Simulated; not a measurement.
Problem. Neutral curium, 96 electrons, occupied as [Rn] 5f7 7s2 7f1 (not the ground configuration). All-electron calculation, non-relativistic Kohn-Sham, PBEsol, spin-polarised, spherical densities, point nucleus; open shells are filled with parallel spins first (spin-orbit coupling, left out, can overturn this in heavy ions); relativity is left out, which matters for an element this heavy. Program: a radial shooting solver on a logarithmic mesh with Libxc functionals. Some entries of the table are withheld. Estimate them.

orbital,occ.,eigenvalue (Ry),r(max) (bohr)
1s down,1,-8064.830,0.01046
1s up,1,-8064.830,0.01046
2s up,1,-1411.513,0.05652
2s down,1,-1411.505,0.05652
2p up,3,-1367.781,0.04371
2p down,3,-1367.777,0.04371
3s up,1,-361.1727,0.1524
3s down,1,-361.0858,0.1524
3p up,3,-339.5558,0.1426
3p down,3,-339.4756,0.1426
3d up,5,-299.1261,0.1109
3d down,5,-299.0663,0.1109
4s up,1,-93.54611,0.3305
4s down,1,-93.50802,0.3305
4p up,3,-83.41721,0.3267
4p down,3,-83.37689,0.3268
4d up,5,-64.48104,0.3135
4d down,5,-64.43395,0.3135
4f up,7,-38.12087,0.2635
4f down,7,-38.05030,0.2636
5s up,1,-21.06874,0.6721
5s down,1,-20.77449,0.6707
5p up,3,-17.03974,0.6903
5p down,3,-16.73301,0.6887
5d up,5,-9.93575,0.7350
5d down,5,-9.60630,0.7327
6s up,1,-3.49637,1.428
6s down,1,-3.28721,1.445
6p up,3,-2.34388,1.556
6p down,3,-2.17924,1.583
5f up,7,-1.72687,(1)
7s up,1,-0.58123,3.560
7s down,1,-0.55824,3.638
7f up,1,-0.02820,30.77

Solution. 
(1) 5f up r(max) (bohr): 0.8767

Run time: the run behind this took 0.47 s of wall time on one thread of Intel Xeon Platinum 8375C. The host was shared with other jobs, which can slow a run.
